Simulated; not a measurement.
Values are calculated unless marked as measured or tabulated.
Problem. Coulomb parameter of the 4f shell of the gadolinium ion Gd3+ in the model configuration [Xe] 4f5.5 5d1.5, as a second difference U = [E(n + 1) + E(n - 1) - 2 E(n)] / (1)^2 with all orbitals relaxed. "Bare": the charge of the atom changes with n. "Screened": the 5d shell takes up the change at fixed total charge, which measures U(4f,4f) + U(5d,5d) - 2 U(4f,5d). Level of theory: Dirac Kohn-Sham, LDA (Slater exchange, Perdew-Wang correlation), spin-unpolarised, spherical densities, point nucleus; open shells are shared between the two j in proportion to 2j + 1 (a radial shooting solver on a logarithmic mesh with Libxc functionals). Estimate both.

Solution. U(bare) = 20.100 eV, U(screened by 5d) = 5.989 eV.

Run times: 5 timed runs behind this took 0.18 to 0.19 s of wall time each (median 0.19 s), on one thread (processor not recorded).
